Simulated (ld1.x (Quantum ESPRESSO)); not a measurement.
**PBEsol TM dataset for Ta, non-relativistic all-electron reference.**

The input file (ld1.x (Quantum ESPRESSO) 7.5):

```
&input
   title='Ta', zed=73., rel=0, dft='PBESOL', iswitch=3,
   config='[Xe] 4f14 5d3 5f-2 6s2 6p0',
   nld=4, rlderiv=2.60, eminld=-6.0, emaxld=5.0, deld=0.02
 /
 &inputp
   pseudotype=2, tm=.true., lloc=0,
   nlcc=.true., new_core_ps=.true.,
   file_pseudopw='Ta.UPF', file_wfcaegen='ae.wfc', file_wfcncgen='nc.wfc', file_beta='beta', file_chi='chi'
 /
4
5P  2  1   6.00   0.00  1.40  1.40  0.0
5D  3  2   3.00   0.00  2.40  2.40  0.0
5F  4  3  -2.00   0.35  1.90  1.90  0.0
5S  1  0   2.00   0.00  2.05  2.05  0.0
 &test
   configts(1)='5s2 5p6 5d3 6s2 6p0'
 /
```

Command:

```bash
ld1.x < Ta.in > Ta.out
```

The program printed (shortened: banner, matrices, multipoles, cross overlaps and the repeated all-electron block are left out):

```
[... start of the log left out ...]
       r > 0.90 : true rho core
      Core charge pseudized with two Bessel functions
      Integrated core pseudo-charge :  29.38

      Wfc   5P  rcut= 1.397  Using Troullier-Martins method

      Wfc   5D  rcut= 2.422  Using Troullier-Martins method

      Wfc   5F  rcut= 1.886  Using Troullier-Martins method

     ------------------- End of pseudopotential generation -------------------

     Computing logarithmic derivative in   2.59428

       Warning: n=2, l=1 expected 0 nodes, found 1
       Setting wfc to zero for this iteration
       (This warning will only be printed once per wavefunction)

       Warning: n=1, l=0 expected 0 nodes, found 1
       Setting wfc to zero for this iteration
       (This warning will only be printed once per wavefunction)

       Warning: n=3, l=2 expected 0 nodes, found 1
       Setting wfc to zero for this iteration
       (This warning will only be printed once per wavefunction)

       Warning: n=2, l=0 expected 1 nodes, found 0
       Setting wfc to zero for this iteration
       (This warning will only be printed once per wavefunction)

 %%%%%%%%%%%%%%%%%%%%%%%%%%%%%%%%%%%%%%%%%%%%%%%%%%%%%%%%%%%%%%%%%%%%%%%%%%%%%%
     Error in routine run_pseudo (1):
     Errors in PS-KS equation
 %%%%%%%%%%%%%%%%%%%%%%%%%%%%%%%%%%%%%%%%%%%%%%%%%%%%%%%%%%%%%%%%%%%%%%%%%%%%%%

     stopping ...
```

The run stopped because the pseudo-atom solver did not find the valence states with the expected number of nodes, which is the usual sign of a ghost state.

The run took about 0.41 s on one core of a shared server CPU.
